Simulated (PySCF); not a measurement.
Species: 2-(ethylthio)butane, C6H14S.
Z-matrix (Å and degrees, PBE0-D3(BJ)/def2-SVP geometry), rows numbered from 1:
```
C 
C   1  1.5174
S   2  1.8152  1  114.40
C   3  1.8335  2  100.97  1   -76.72
C   4  1.5200  3  111.08  2   -81.84
C   4  1.5277  3  108.75  2   154.07
C   6  1.5193  4  114.48  3   -67.59
H   1  1.1022  2  110.79  3  -178.94
H   1  1.0998  2  110.82  3   -58.57
H   1  1.1009  2  111.57  3    61.34
H   2  1.1012  1  110.75  3   117.78
H   2  1.1024  1  111.56  3  -124.07
H   4  1.1040  3  106.62  2    37.55
H   5  1.1029  4  110.71  3   177.07
H   5  1.1002  4  111.70  3    57.00
H   5  1.1007  4  110.52  3   -62.90
H   6  1.1050  4  108.69  3    56.21
H   6  1.1041  4  107.53  3   170.13
H   7  1.0999  6  110.91  4    58.31
H   7  1.1003  6  111.24  4   178.93
H   7  1.1021  6  111.02  4   -61.21
```

The closed-shell ground state was solved at several levels (PySCF, density fitting, gas phase, non-relativistic).

| level | basis functions | total energy (Eh) | HOMO (eV) | LUMO (eV) | gap (eV) | dipole (D) |
| --- | --- | --- | --- | --- | --- | --- |
| HF/pcSseg-1 | 196 | -632.8200 | -9.06 | 4.19 | 13.25 | 1.77 |
| PBE0/pcSseg-1 | 196 | -634.7820 | -6.24 | 1.10 | 7.34 | 1.65 |

Question: Estimate the row for CAM-B3LYP/def2-SVPD, a basis of 259 functions; the other rows only guide the guess.

Answer: Total energy -634.8455 Eh, HOMO -7.56 eV, LUMO 1.29 eV, gap 8.85 eV, dipole 1.65 D.

Question: Over all these levels, which gives the widest orbital gap and which the narrowest?

Answer: HF/pcSseg-1 (Hartree–Fock, all exact exchange) has the widest, 13.25 eV, and PBE0/pcSseg-1 (global hybrid, 25 % exact exchange) the narrowest, 7.34 eV. The two share the basis. From the narrowest to the widest the HOMO moves by -2.82 eV and the LUMO by +3.09 eV.

Question: How far do the dipole and the HOMO energy spread over the levels?

Answer: The dipole runs from 1.65 to 1.77 D (mean 1.69 D) and the HOMO from -9.06 to -6.24 eV.

One conformer stands for the species.

Wall time of the runs with 21 atoms in the input: HF/pcSseg-1 NMR shielding, 12 s; PBE0/pcSseg-1 NMR shielding, 24 s; TDDFT CAM-B3LYP/def2-SVPD, 2.5 min. They ran on one thread (processor not recorded). Each time covers all that its run computed.
